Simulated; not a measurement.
`FC[SiH2][ZnH]` + H₂ → `[ZnH2]` + `FC[SiH3]` at 600 K and 1 bar (hydrogenolysis of a Zn–Si bond).

Gas-phase electronic energies from the program, PBE0-D4/def2-TZVP geometries. CCSD(T)/CBS is the MP2 limit (def2-TZVPP, def2-QZVPP) plus CCSD(T) − MP2 in def2-TZVPP, frozen cores. This one scheme is used for every species. Scalar relativity is left out up to krypton. Each species was taken in one conformer, which may not be the lowest.

```json
{"species": "`FC[SiH2][ZnH]`", "CCSD(T)/CBS energy (Eh)": "-2208.27836", "H − E (kJ/mol)": "196.2", "S (J/(mol·K))": "433.6"}
{"species": "H₂", "CCSD(T)/CBS energy (Eh)": "-1.17544", "H − E (kJ/mol)": "43.9", "S (J/(mol·K))": "150.8"}
{"species": "`[ZnH2]`", "CCSD(T)/CBS energy (Eh)": "-1779.54550", "H − E (kJ/mol)": "52.6", "S (J/(mol·K))": "230.0"}
{"species": "`FC[SiH3]`", "CCSD(T)/CBS energy (Eh)": "-429.90570", "H − E (kJ/mol)": "185.9", "S (J/(mol·K))": "352.4"}
```

H − E and S are ideal-gas, rigid-rotor, harmonic terms from PBE0-D4/def2-TZVP, for one conformer and one mirror image of each species. For small species the MP2-based limit differs from directly extrapolated CCSD(T) by up to some mEh (0.8 for H₂); such offsets cancel only in part. 1 Eh = 2625.50 kJ/mol, R = 8.31446 J/(mol·K).

**Question.** By hand: ΔE, ΔH, ΔS and ΔG.

**Answer.** ΔE = (-1779.54550) + (-429.90570) − (-2208.27836) − (-1.17544) = 0.00260 Eh = 6.8 kJ/mol. Δ(H − E) = 52.6 + 185.9 − 196.2 − 43.9 = -1.6, so ΔH = 5.2 kJ/mol. ΔS = 230.0 + 352.4 − 433.6 − 150.8 = -2.0 J/(mol·K). ΔG = 5.2 − 600 × (-2.0)/1000 = 6.4 kJ/mol.

**Question.** By hand: the equilibrium constant, and the temperature at which ΔG would vanish if ΔH and ΔS stayed fixed.

**Answer.** log₁₀ K = −ΔG/(RT ln 10) = -0.6. ΔH and −TΔS have one sign here, so there is no such temperature. One of them is within its doubt of zero, so this could turn.

The number of gas molecules stays the same, so ΔS is small and ΔH decides. A doubt of 5 kJ/mol in ΔE shifts log₁₀ K by 0.4 here. Other conformers and mirror images would add mixing entropy, several J/(mol·K) or more a flexible species. Modes under 60 cm⁻¹, often nearly free rotors, make the harmonic entropy too high. These are equilibria of isolated gas molecules and say nothing of rates. Largest T1 diagnostic: 0.016 (customary marks: 0.02 for closed shells, 0.045 for open ones).

Wall-clock times of runs on species here (2 to 9 atoms): CCSD(T)/def2-QZVPP single point, 0.15 s on 2 threads; PBE0-D4/def2-TZVPP single point (4 runs), 0.05 to 2.5 s each on 2 to 4 threads; PBE0-D4/def2-TZVP relaxation (4 runs), 0.15 to 22 s each on 2 to 4 threads; MP2/def2-QZVPP single point, 10 s on 2 threads; CCSD(T)/def2-TZVPP single point (2 runs), 0.1 to 23 s each on 2 threads; PBE0-D4/def2-TZVP vibrational analysis (4 runs), 0.15 to 88 s each on 2 to 4 threads. The processor was Arm Neoverse V2 (where recorded). Some hosts were shared, and the program was a development build.
